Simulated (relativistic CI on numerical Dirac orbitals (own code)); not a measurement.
**Sensitivity of the levels of Fm XLV to α and to the nuclear radius**

Computed by Dirac-Coulomb-Breit CI, orbitals from a KLI potential per configuration, derivatives by finite differences, unscaled Slater integrals, QED left out (own radial code, finite nucleus).

Configurations in the expansion (outside the closed core [Ar] 3d10 4p6): 4s2 4d10 4f10, 4s2 4d9 4f11, 4s2 4d10 4f8 5s2, 4s 4d10 4f11, 4d10 4f12. Levels of other configurations are missing.

With x = (α/α₀)² − 1 an excitation energy changes as ω = ω₀ + qx; K = 2q/ω₀ is the relative enhancement. Terms are leading LS components, so labels can repeat. The field-shift factor is F = δν/δ⟨r²⟩ for the transition from the lowest level.

Lowest level 4s2 4d10 4f10 5I_8.

| Level | ω₀ (cm⁻¹) | q (cm⁻¹) | K | F (GHz/fm²) |
| --- | --- | --- | --- | --- |
| 4s2 4d10 4f10 3G_5 | 58272 | 695.4 | 0.0239 | 1.99 |
| 4s2 4d10 4f10 3D_2 | 67900 | -1092 | -0.0322 | 1.96 |
| 4s2 4d10 4f10 3H_6 | 93741 | 16360 | 0.349 | 5.55 |
| 4s2 4d10 4f10 3F_4 | 109838 | 12270 | 0.223 | 5.45 |
| 4s2 4d10 4f10 3F_4 | 117602 | 8406 | 0.143 | 5.16 |
| 4s2 4d10 4f10 5I_7 | 149825 | 153700 | 2.05 | 26.9 |
| 4s2 4d10 4f10 1D_2 | 159587 | 27490 | 0.344 | 9.31 |
| 4s2 4d10 4f10 5I_8 | 182018 | 142700 | 1.57 | 26.7 |
| 4s2 4d10 4f10 5F_5 | 202816 | 159000 | 1.57 | 29.5 |
| 4s2 4d10 4f10 3G_4 | 207488 | 153200 | 1.48 | 28.8 |
| 4s2 4d10 4f10 5G_6 | 210359 | 157200 | 1.49 | 29.6 |
| 4s2 4d10 4f10 3L_9 | 216968 | 142600 | 1.31 | 28.1 |
| 4s2 4d10 4f10 5F_3 | 218277 | 154900 | 1.42 | 29.4 |
| 4s2 4d10 4f10 3D_1 | 219873 | 153100 | 1.39 | 29.1 |
| 4s2 4d10 4f10 5S_2 | 221304 | 149500 | 1.35 | 28.7 |
| 4s2 4d10 4f10 5G_5 | 234875 | 163300 | 1.39 | 31.2 |
| 4s2 4d10 4f10 3I_7 | 237356 | 153000 | 1.29 | 30.1 |
| 4s2 4d10 4f10 3P_0 | 240929 | 44080 | 0.366 | 14.6 |
| 4s2 4d10 4f10 3M_10 | 243263 | 143500 | 1.18 | 29.3 |
| 4s2 4d10 4f10 5D_4 | 250604 | 157500 | 1.26 | 31 |
| 4s2 4d10 4f10 3F_3 | 251450 | 157100 | 1.25 | 30.9 |
| 4s2 4d10 4f10 1I_6 | 264102 | 154700 | 1.17 | 31.3 |
| 4s2 4d10 4f10 3G_5 | 270951 | 152400 | 1.13 | 31.1 |

At this charge energies of transitions that change n are usually good to better than 1 %, and those within a shell (Δn = 0) to a few per cent.
